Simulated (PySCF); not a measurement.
# Vibration and rotation of CmCl

PBE0 constants of CmCl, octet, about 7.1 electrons in the 5f shell (Mulliken) (basis Cm ANO-RCC-VDZP, Cl ANO-RCC-VDZP; spin-free X2C with a Gaussian nucleus; PySCF 2.14; masses 247.0703 and 34.9689 u):

- ωe: 320.2 cm⁻¹
- ωexe: 0.914 cm⁻¹
- Be: 0.089899 cm⁻¹
- αe: 0.000348 cm⁻¹
- D (centrifugal): 2.83e-08 cm⁻¹
- De to Cm (5f7 6d1 7s2) + Cl: 5.11 eV

(1) Give the vibrational terms G(v) and spacings up to v = 6.

(2) How well does the Morse estimate ωe²/(4ωexe) reproduce De, and what is D0?

Spin–orbit coupling is left out, which matters for elements this heavy, above all for dissociation energies. The state is the lowest single determinant that the PBE0 search found; with open d or f shells the true ground state can be another one.

Results:

(1) G(v) = ωe(v+½) − ωexe(v+½)².

```tsv
v	G(v) (cm⁻¹)	G(v) − G(v−1)	Bv (cm⁻¹)
0	159.9		0.08973
1	478.2	318.4	0.08938
2	794.8	316.5	0.08903
3	1109.5	314.7	0.08868
4	1422.4	312.9	0.08833
5	1733.5	311.1	0.08799
6	2042.7	309.2	0.08764
```

(2) It gives 3.48 eV, 68 % of the computed De. D0 = De − G(0) = 5.11 − 0.02 = 5.09 eV.
